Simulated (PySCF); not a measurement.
Cost against size for one kind of job: GIAO PBE0/pcSseg-1 NMR shielding, non-relativistic, gas phase (PySCF 2.14.0, density-fitted response routines); work: shieldings, charges and field gradients. Hardware: one thread, Arm Neoverse N1 (aarch64), on a shared host. Times come from a shared host and carry two figures at best. Peak memory is the resident size of the whole Python process, interpreter and libraries included.

```
                species (SMILES)  atoms  electrons  basis functions  SCF cycles  wall time  peak memory
                  CC(=O)C[BH2-]F     13         48              137          13       22 s     0.65 GiB
             C#C/C(F)=C(/C#C)C#N     11         60              163          16       35 s     0.73 GiB
                    C=C(CF)B(C)P     16         62              171          14       42 s     0.77 GiB
          C#[C][Al]([C]#C)[NH]BC     15         62              178          14          ?            ?
         CO[C@H](F)[SiH2][SiH2]O     16         74              178          14       41 s     0.81 GiB
           C#CC(=C)[SiH2]OC(C)=S     17         82              207          14       66 s     0.93 GiB
     C=C[SiH2]N([SiH3])[SiH2]C#N     18         84              207          14       66 s     0.93 GiB
[CH3][Ge@@H]([CH2]F)[SiH2][GeH3]     17        110              212          11       77 s     0.96 GiB
           CC#CCC#[C][AlH][C]#CC     19         76              222          15       73 s     0.98 GiB
            C/C=C/[Si@@H](CCC)NC     26         80              245          14    1.7 min      1.1 GiB
        [H]/N=C/C(C)(C)[SiH2]CCC     26         80              245          14    1.9 min      1.1 GiB
```

Task: Estimate the withheld figures.

Result: `C#[C][Al]([C]#C)[NH]BC`: 40 s, 0.81 GiB.
